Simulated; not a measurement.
Values are calculated unless marked as measured or tabulated.
Species: U LII. Configuration: [Kr] 4d5 (the NIST ground configuration). Level of theory: Dirac Kohn-Sham, LB94 model potential, spin-unpolarised, spherical densities, finite nucleus; open shells fill j = l - 1/2 first; Fermi nuclear charge, rms radius 5.8571 fm (a radial shooting solver on a logarithmic mesh with Libxc functionals).

Spin-orbit splittings of the eigenvalues, e(l+1/2) - e(l-1/2), with zeta = 2 splitting/(2l+1) and mean radii in bohr:

[
 {"shell": "2p", "occ.": "6", "splitting (eV)": "3856", "zeta (eV)": "2571", "<r> j=l-1/2": "0.04564", "<r> j=l+1/2": "0.05586"},
 {"shell": "3p", "occ.": "6", "splitting (eV)": "908.0", "zeta (eV)": "605.3", "<r> j=l-1/2": "0.1366", "<r> j=l+1/2": "0.1541"},
 {"shell": "3d", "occ.": "10", "splitting (eV)": "185.7", "zeta (eV)": "74.28", "<r> j=l-1/2": "0.1328", "<r> j=l+1/2": "0.1380"},
 {"shell": "4p", "occ.": "6", "splitting (eV)": "291.9", "zeta (eV)": "194.6", "<r> j=l-1/2": "0.2916", "<r> j=l+1/2": "0.3187"},
 {"shell": "4d", "occ.": "5", "splitting (eV)": "59.60", "zeta (eV)": "23.84", "<r> j=l-1/2": "0.3056", "<r> j=l+1/2": "0.3130"},
 {"shell": "5p", "occ.": "0", "splitting (eV)": "128.0", "zeta (eV)": "85.35", "<r> j=l-1/2": "0.5094", "<r> j=l+1/2": "0.5441"}
]

Timing: the run behind this took 0.22 s of wall time on one thread (processor not recorded).
